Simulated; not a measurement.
The numbers below are computed, except where a source is named.
All-electron atom: Bk2+ in [Rn] 5f9.

Code: a radial shooting solver on a logarithmic mesh with Libxc functionals. Model: scalar-relativistic Kohn-Sham, Wu-Cohen GGA, spin-polarised, spherical densities, point nucleus; open shells are filled with parallel spins first (spin-orbit coupling, left out, can overturn this in heavy ions).

Energy parts (eV):
part                       energy
total                  -872805.63
kinetic                1054229.01
electron-nucleus      -2233919.97
Hartree                 320985.64
exchange-correlation    -14100.31

Orbitals (lengths in bohr, moments of r in powers of bohr; <r^-3> diverges for s and p1/2):
| orbital | occ. | eigenvalue (eV) | <r^-3> |
|---|---|---|---|
| 1s down | 1 | -132375.8 | - |
| 1s up | 1 | -132375.8 | - |
| 2s up | 1 | -25274.80 | - |
| 2s down | 1 | -25274.78 | - |
| 2p up | 3 | -20553.49 | 59780 |
| 2p down | 3 | -20553.47 | 59780 |
| 3s up | 1 | -6498.115 | - |
| 3s down | 1 | -6497.522 | - |
| 3p up | 3 | -5205.271 | 14810 |
| 3p down | 3 | -5204.645 | 14810 |
| 3d up | 5 | -4181.619 | 1561 |
| 3d down | 5 | -4181.124 | 1561 |
| 4s up | 1 | -1715.587 | - |
| 4s down | 1 | -1715.194 | - |
| 4p up | 3 | -1294.660 | 4005 |
| 4p down | 3 | -1294.327 | 4004 |
| 4d up | 5 | -905.2348 | 388.9 |
| 4d down | 5 | -904.8659 | 388.9 |
| 4f up | 7 | -504.0018 | 88.87 |
| 4f down | 7 | -503.4267 | 88.86 |
| 5s up | 1 | -400.3632 | - |
| 5s down | 1 | -398.4987 | - |
| 5p up | 3 | -267.2150 | 1003 |
| 5p down | 3 | -264.8103 | 1010 |
| 5d up | 5 | -136.4741 | 80.87 |
| 5d down | 5 | -133.6359 | 81.50 |
| 6s up | 1 | -69.7426 | - |
| 6s down | 1 | -67.1459 | - |
| 6p up | 3 | -38.6728 | 153.6 |
| 6p down | 3 | -36.7645 | 147.0 |
| 5f up | 7 | -18.7341 | 8.943 |
| 5f down | 2 | -16.0111 | 8.679 |

The highest occupied level is 5f down at -16.011 eV. Spin moment in Bohr magnetons: 5. The density falls to 0.001 e/bohr^3 at r = 3.60 bohr. Summed over all electrons, <r^2> = 54.63 bohr^2, which gives a Langevin (diamagnetic) susceptibility term of -43.3 x 10^-6 cm^3/mol. For comparison, the ionisation energy in NIST's Atomic Spectra Database is 21.6 eV (semi-empirical). In exact Kohn-Sham theory the highest level is minus the ionisation energy, but local and semilocal functionals leave it too shallow, through self-interaction and a potential that decays too fast; potentials with the right tail come closer.

The calculation behind this took 0.43 s (wall time) on one thread (processor not recorded).
